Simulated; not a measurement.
Reactions of `COB(O)O`.

Program: an electronic-structure code. Geometries: PBE0-D4/def2-TZVP. ΔE: electronic, gas phase. CBS: MP2 limit from def2 TZ/QZ plus the TZ coupled-cluster correction, frozen cores. This one scheme is used for every species. DFT in def2-TZVPP. Elements past krypton have def2 core potentials. For Br, Ge, I, In, Se, Te outer-core shells are correlated without core-valence functions, which leaves a few kJ/mol of doubt a bond. Scalar relativity is left out up to krypton. Each species was taken in one conformer, which may not be the lowest.

```csv
reaction,B2PLYP (kcal/mol),CCSD/CBS(def2) (kcal/mol),PBE-D4 (kcal/mol),ωB97M-V (kcal/mol)
`COB(O)O` + `CC[SeH]` → `CC[Se]B(O)O` + CH₃OH,18.2,17.4,14.8,17.7
`COB(O)O` + H₂S → `OB(O)S` + CH₃OH,18.1,18.4,15.1,18.1
`COB(O)O` + `CSS` → `CSSB(O)O` + CH₃OH,15.0,15.3,10.7,14.4
`COB(O)O` + HBr → `COB(O)Br` + H₂O,12.3,11.1,9.7,11.7
`COB(O)O` + `[NH2][GeH3]` → `[NH2][GeH2][B](O)O` + CH₃OH,34.6,34.0,30.1,34.3
`COB(O)O` + `O[Si](Cl)(Cl)Cl` → `OB(O)O[Si](Cl)(Cl)Cl` + CH₃OH,1.1,0.5,0.8,0.7
`COB(O)O` + `[SH][In]([Cl])[Cl]` → `COB(O)S` + `[OH][In]([Cl])[Cl]`,31.5,31.9,29.2,31.9
`COB(O)O` + SiH₄ → `OB(O)[SiH3]` + CH₃OH,39.5,39.2,34.5,39.6
`COB(O)O` + `[TeH]CI` → `OB(O)[TeH]` + `COCI`,26.6,28.9,21.6,26.7
`COB(O)O` + H₂ → `COBO` + H₂O,23.7,23.2,23.2,24.5
```

(1) Give the CCSD(T)/CBS values in the same order. (Best estimate.)

Largest T1 diagnostic: 0.014, for `[OH][In]([Cl])[Cl]`.

Results:

(1) The calculation gave: 16.4, 17.7, 13.9, 10.2, 33.2, 0.6, 30.8, 38.5, 27.8, 23.5 kcal/mol.

Wall times of runs on species here (2 to 13 atoms): PBE-D4/def2-TZVPP single point (25 runs), 0.1 to 4 s each on 2 to 4 threads, plus one NVIDIA H100 GPU for 2 of the runs; PBE0-D4/def2-TZVP vibrational analysis (22 runs), 0.15 s to 4 min each on 2 to 4 threads. They ran on various AMD EPYC and Arm Neoverse processors (where recorded). Some hosts and some GPUs were shared with other jobs. The program was a development build.
